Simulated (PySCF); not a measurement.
Isomers of C2H10Si2. Gas-phase values, no solvent. One relaxed conformer stands for each flexible species; it need not be the lowest. Strings in code marks are SMILES.

The four lowest singlet excitations (Tamm–Dancoff). Level of theory: PySCF with PBE-D3(BJ)/def2-TZVP // TPSSh-D3(BJ)/def2-TZVP. Excitations are Tamm–Dancoff values on a coarser integration grid. The basis has no diffuse functions, so Rydberg states are missing or too high.

```json
[
 {"state": "S1", "energy (eV)": "6.55", "wavelength (nm)": "189", "oscillator strength": "0.032"},
 {"state": "S2", "energy (eV)": "6.83", "wavelength (nm)": "182", "oscillator strength": "0.006"},
 {"state": "S3", "energy (eV)": "6.88", "wavelength (nm)": "180", "oscillator strength": "0.013"},
 {"state": "S4", "energy (eV)": "7.23", "wavelength (nm)": "171", "oscillator strength": "0.004"}
]
```

### Question
Identify which member gives these states.
(A) `[SiH3]CC[SiH3]` (Si–C–C–Si torsion 180°)
(B) `CC([SiH3])[SiH3]`
(C) `C[SiH](C)[SiH3]`
(D) `CC[SiH2][SiH3]` (C–C–Si–Si torsion 60°)

### Answer
D, `CC[SiH2][SiH3]` (C–C–Si–Si torsion 60°)
